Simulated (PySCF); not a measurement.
C2H9BN2O (SMILES CCOB(N)N), singlet, geometry from GFN2-xTB; CASSCF(8,7)/STO-3G (PySCF).

Starting point, a job that works:

Here is a job for PySCF.
```python
from pyscf import gto, scf, mcscf
import numpy

mol = gto.Mole()
mol.atom = '''
    B    -0.457130    0.541231    0.775706
    O    -0.070214    0.168677   -0.490105
    C     0.740549   -0.950104   -0.734515
    C     0.979092   -1.078724   -2.234720
    H     1.704673   -0.841886   -0.214467
    H     0.253250   -1.862405   -0.357759
    H     1.467753   -0.183264   -2.609064
    H     1.606501   -1.942091   -2.440973
    H     0.029945   -1.194209   -2.751012
    N    -1.272896    1.689677    0.859523
    H    -1.547296    2.195079    0.039520
    H    -1.624949    2.070076    1.716328
    N    -0.081783   -0.157342    1.948967
    H    -0.372074    0.126909    2.864942
    H     0.494467   -0.977162    1.950773
'''
mol.basis = 'sto-3g'
mol.charge = 0
mol.spin = 0
mol.verbose = 4
mol.build()

mf = scf.RHF(mol)
mf.kernel()
mc = mcscf.CASSCF(mf, 7, 8)
mc.fix_spin_(ss=0.0)
mc.kernel()
occ = numpy.linalg.eigvalsh(mc.fcisolver.make_rdm1(mc.ci, mc.ncas, mc.nelecas))[::-1]
ss = mc.fcisolver.spin_square(mc.ci, mc.ncas, mc.nelecas)[0]
print('natural occupations', occ.round(4), ' <S^2>', round(ss, 4))
```

It converges to -285.93191 Eh.

Edit:
```diff
 mf.kernel()
-mc = mcscf.CASSCF(mf, 7, 8)
+mc = mcscf.CASSCF(mf, 7, 9)
 mc.fix_spin_(ss=0.0)
```

What happens when this is run?

The active electrons leave an odd number for the core. The run stops with an error: `AssertionError`.

Edit:
```diff
 mf.kernel()
-mc = mcscf.CASSCF(mf, 7, 8)
+mc = mcscf.CASSCF(mf, 8, 7)
 mc.fix_spin_(ss=0.0)
```

What does the program do after this edit?

The numbers of orbitals and electrons are swapped; PySCF takes orbitals first. The run stops with an error: `AssertionError`.

Edit:
```diff
 mc.fix_spin_(ss=0.0)
+mc.max_cycle_macro = 1
 mc.kernel()
```

Predict the outcome of the edited job.

max_cycle_macro is too small. The run doesn't converge: `1-step CASSCF not converged,   1 macro ( 21 JK   4 micro) steps`.
